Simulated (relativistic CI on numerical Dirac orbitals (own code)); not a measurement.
K²⁺ to Fr²⁺: a trend down a group

Calculated at this level of theory: Dirac-Coulomb-Breit CI, separate exchange-only KLI orbitals for each configuration, model QED, valence Slater integrals scaled by 0.85 (own radial code, finite nucleus).

Each species is treated in one configuration, given outside its closed core. Radial values are for the open shell of highest l, unscaled and averaged over j; ζ includes the Breit term. Labels give the leading LS character, summed over repeated terms.

```csv
Ion,Configuration,Its lowest level,LS weight (%),ζ (cm⁻¹),Next level,E (cm⁻¹),⟨r⟩ (bohr),⟨r²⟩ (bohr²)
K²⁺,3p5,?,?,?,?,?,?,?
Rb²⁺,4p5,2P°_3/2,100,4947,2P°_1/2,7420.8,1.648,3.112
Cs²⁺,5p5,2P°_3/2,100,9397,2P°_1/2,14096,2.004,4.535
Fr²⁺,6p5,2P°_3/2,100,27290,2P°_1/2,40929,2.157,5.239
```

Task: Fill in the row of K²⁺.

Result: Its lowest level 2P°_3/2; LS weight (%) 100; ζ (cm⁻¹) 1458; Next level 2P°_1/2; E (cm⁻¹) 2188.4; ⟨r⟩ (bohr) 1.36; ⟨r²⟩ (bohr²) 2.166.

With one configuration, terms of near-neutral atoms and ions can be 10 to 25 % off, and close levels can change places.

Cost: 4 timed runs behind this took 0.08 to 0.21 s of wall time each, on one thread (processor not recorded).
